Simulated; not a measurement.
All-electron atom: the uranium ion U39+ in [Kr] 4d10 4f7 (the NIST ground configuration).

All-electron calculation, scalar-relativistic Kohn-Sham, LB94 model potential, spin-polarised, spherical densities, finite nucleus; open shells are filled with parallel spins first (spin-orbit coupling, left out, can overturn this in heavy ions); Fermi nuclear charge, rms radius 5.8571 fm. Program: a radial shooting solver on a logarithmic mesh with Libxc functionals.

Energy parts (eV):
kinetic: 871232.90
electron-nucleus: -1787047.00
Hartree: 189539.92
(The LB94 potential has no energy functional, so no total or exchange-correlation energy is given.)

Orbitals (lengths in bohr, moments of r in powers of bohr; <r^-3> diverges for s and p1/2):
| orbital | occ. | eigenvalue (eV) | <r^-3> | <r> | <r^4> |
|---|---|---|---|---|---|
| 1s down | 1 | -117803.4 | - | 0.01364 | 1.949e-07 |
| 1s up | 1 | -117803.4 | - | 0.01364 | 1.949e-07 |
| 2s down | 1 | -23284.26 | - | 0.05723 | 0.00002664 |
| 2s up | 1 | -23283.90 | - | 0.05723 | 0.00002664 |
| 2p down | 3 | -19620.99 | 47800 | 0.05329 | 0.00002420 |
| 2p up | 3 | -19620.69 | 47800 | 0.05329 | 0.00002420 |
| 3s up | 1 | -7001.353 | - | 0.1473 | 0.0009259 |
| 3s down | 1 | -7000.098 | - | 0.1471 | 0.0009224 |
| 3p up | 3 | -5981.910 | 11680 | 0.1512 | 0.001094 |
| 3p down | 3 | -5980.011 | 11700 | 0.1510 | 0.001088 |
| 3d up | 5 | -5099.010 | 1299 | 0.1374 | 0.0008372 |
| 3d down | 5 | -5097.912 | 1302 | 0.1372 | 0.0008321 |
| 4s up | 1 | -2798.082 | - | 0.3101 | 0.01652 |
| 4s down | 1 | -2784.203 | - | 0.3105 | 0.01660 |
| 4p up | 3 | -2449.883 | 3380 | 0.3297 | 0.02159 |
| 4p down | 3 | -2436.882 | 3361 | 0.3303 | 0.02174 |
| 4d up | 5 | -2107.909 | 358.2 | 0.3343 | 0.02426 |
| 4d down | 5 | -2095.170 | 356.1 | 0.3350 | 0.02449 |
| 4f up | 7 | -1765.428 | 86.21 | 0.3148 | 0.02076 |
| 4f down | 0 | -1753.074 | 86.44 | 0.3151 | 0.02096 |

The highest occupied level is 4f up at -1765.4 eV. The spin density at the nucleus is -32.5 e/bohr^3 (1s 0.3, 2s 10.9, 3s -145.7, 4s 102.0). Summed over all electrons, <r^2> = 3.489 bohr^2, which gives a Langevin (diamagnetic) susceptibility term of -2.76 x 10^-6 cm^3/mol. The electron density at the nucleus is 6.765e+06 e/bohr^3 (large components only). Spin moment in Bohr magnetons: 7. For comparison, the ionisation energy in NIST's Atomic Spectra Database is 1750 eV (theoretical). In exact Kohn-Sham theory the highest level is minus the ionisation energy; the functional's error, spin-orbit coupling or QED terms that a run lacks, the filling of open shells and the uncertainty of a tabulated value can all part the two. The density falls to 0.001 e/bohr^3 at r = 1.00 bohr.

Run time: the run behind this needed 0.21 s of wall time on one thread (processor not recorded).
